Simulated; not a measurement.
Reaction (formal exchange of groups at the Si–H bond): `NC[SiH2]N` + `OC#CO` → `NC[SiH](N)O` + `C#CO`

Isolated molecules relaxed with PBE0-D4/def2-TZVP; ΔE leaves out vibrations. CCSD(T)/CBS is the MP2 limit (def2-TZVPP, def2-QZVPP) plus CCSD(T) − MP2 in def2-TZVPP, frozen cores. This one scheme is used for every species. DFT in def2-TZVPP. B3LYP here is the variant with VWN-RPA as its local correlation; programs differ in this. Each species was taken in one conformer, which may not be the lowest.

```csv
level,ΔE (eV),difference from CCSD(T)/CBS
r2SCAN-D4,-2.34,0.11
PBE0-D4,-2.21,0.24
B3LYP-D4,-2.30,0.15
B2PLYP,-2.37,0.08
PBE,-2.11,0.34
PBE0,-2.19,0.26
HF/def2-TZVPP,-2.41,0.04
MP2/def2-TZVPP,-2.49,-0.04
SCS-MP2/def2-TZVPP,-2.44,0.01
CCSD/def2-TZVPP,-2.41,0.04
CCSD(T)/def2-TZVPP,-2.40,0.05
HF/def2-QZVPP,-2.42,0.03
SCS-MP2/def2-QZVPP,-2.47,-0.02
HF/CBS(def2),-2.42,0.03
MP2/CBS(def2),-2.53,-0.08
CCSD/CBS(def2),-2.45,0.00
CCSD(T)/CBS,-2.45,0
```

Largest T1 diagnostic among the species: 0.013.

From PBE to PBE0 (25 % exact exchange), in def2-TZVPP and without D4, ΔE moves by −0.08 eV. The D4 term adds −0.04 eV with B3LYP and −0.02 eV with PBE0; it sums over pairs of atoms, weighted by their polarisabilities, and B3LYP, whose exchange is more repulsive, gets the larger term.

CCSD(T)/CBS has its own doubt, a few kJ/mol and more with outer-core shells, so smaller differences from it don't rank the levels.

Wall-clock times of runs on species here (5 to 13 atoms): PBE0-D4/def2-TZVPP single point (4 runs), 0.45 to 2.7 s each; r2SCAN-D4/def2-TZVPP single point (4 runs), 1 to 4.4 s each; PBE0-D4/def2-TZVP vibrational analysis (2 runs), 10 to 43 s each; CCSD(T)/def2-TZVPP single point (4 runs), 2.7 s to 3.2 min each. They ran on 2 to 4 threads of Arm Neoverse V1 or Arm Neoverse V2. The hosts were shared, so the times are rough. The program was a development build.
